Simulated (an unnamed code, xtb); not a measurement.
## C2H4AlN: which of two structures lies lower

Structure X: `CC=[N][Al]`, a singlet. Structure Y: a singlet given by its coordinates. Both are isolated molecules in the gas phase, relaxed with B3LYP/6-31G*.

X (Å):

```yaml
atoms:
  - { symbol: C, position_ang: [-0.7883, 0.4804, 1.9548] }
  - { symbol: C, position_ang: [-0.3881, 0.4698, 0.4989] }
  - { symbol: Al, position_ang: [-0.9308, 2.6926, -1.5322] }
  - { symbol: N, position_ang: [-0.6148, 1.3886, -0.3310] }
  - { symbol: H, position_ang: [0.1016, 0.3718, 2.5898] }
  - { symbol: H, position_ang: [-1.3108, 1.4056, 2.2093] }
  - { symbol: H, position_ang: [-1.4345, -0.3809, 2.1729] }
  - { symbol: H, position_ang: [0.1475, -0.4500, 0.1918] }
```

Y (Å):

```json
{"atom": "C", "x (Å)": "-2.9362", "y (Å)": "2.8072", "z (Å)": "1.5070"}
{"atom": "C", "x (Å)": "0.2502", "y (Å)": "-0.0398", "z (Å)": "1.4026"}
{"atom": "Al", "x (Å)": "-0.9033", "y (Å)": "0.9944", "z (Å)": "0.2185"}
{"atom": "N", "x (Å)": "-2.1389", "y (Å)": "2.0960", "z (Å)": "0.9944"}
{"atom": "H", "x (Å)": "-0.9043", "y (Å)": "1.0000", "z (Å)": "-1.3609"}
{"atom": "H", "x (Å)": "-0.3413", "y (Å)": "-0.6902", "z (Å)": "2.0600"}
{"atom": "H", "x (Å)": "0.8324", "y (Å)": "0.6190", "z (Å)": "2.0600"}
{"atom": "H", "x (Å)": "0.9548", "y (Å)": "-0.6714", "z (Å)": "0.8503"}
```

Close contacts (Å): C1–N4 1.18, C2–Al3 1.95, Al3–N4 1.83, C2–H6 1.10, C2–H7 1.10, C2–H8 1.10, Al3–H5 1.58.

Task: Estimate which is lower in electronic energy at CCSD(T)/def2-TZVP, and by roughly how much.

Result: The CCSD(T)/def2-TZVP calculation puts structure Y lower, by 11.9 kcal/mol.

How the difference moves with the method:

```json
{"level": "GFN2-xTB", "geometry": "GFN2-xTB", "E(Y) − E(X) (kcal/mol)": "−0.5", "departure from the last row (kcal/mol)": "+11.4", "job, with rough time for the two": "optimisation"}
{"level": "HF/STO-3G", "geometry": "GFN2-xTB", "E(Y) − E(X) (kcal/mol)": "−51.7", "departure from the last row (kcal/mol)": "−39.7", "job, with rough time for the two": "single point, 0.16 s"}
{"level": "r2SCAN-D4/def2-SVP", "geometry": "GFN2-xTB", "E(Y) − E(X) (kcal/mol)": "−6.3", "departure from the last row (kcal/mol)": "+5.7", "job, with rough time for the two": "single point, 2 s"}
{"level": "B3LYP/6-31G*", "geometry": "B3LYP/6-31G*", "E(Y) − E(X) (kcal/mol)": "−2.8", "departure from the last row (kcal/mol)": "+9.2", "job, with rough time for the two": "optimisation, 20 s"}
{"level": "HF/def2-TZVP", "geometry": "B3LYP/6-31G*", "E(Y) − E(X) (kcal/mol)": "−20.3", "departure from the last row (kcal/mol)": "−8.4", "job, with rough time for the two": "part of the CCSD(T) run"}
{"level": "MP2/def2-TZVP", "geometry": "B3LYP/6-31G*", "E(Y) − E(X) (kcal/mol)": "−13.1", "departure from the last row (kcal/mol)": "−1.2", "job, with rough time for the two": "part of the CCSD(T) run"}
{"level": "CCSD(T)/def2-TZVP", "geometry": "B3LYP/6-31G*", "E(Y) − E(X) (kcal/mol)": "−11.9", "departure from the last row (kcal/mol)": "", "job, with rough time for the two": "single point, 33 s"}
```

GFN2-xTB finds them nearly level. The largest departure from CCSD(T)/def2-TZVP is that of HF/STO-3G, 39.7 kcal/mol.

With harmonic frequencies from B3LYP/6-31G* (ideal gas, rigid rotor, one conformer each, 298.15 K, 1 atm): on the last row, ΔE + ΔZPE = −16.7 kcal/mol. A mode under 50 cm⁻¹ makes harmonic enthalpies and free energies unreliable, so none is given.

The correlated steps freeze 8 core orbitals. Codes used: unnamed code, xtb 6.7.1; the last row on 2 threads of Arm Neoverse V2 on a shared host.
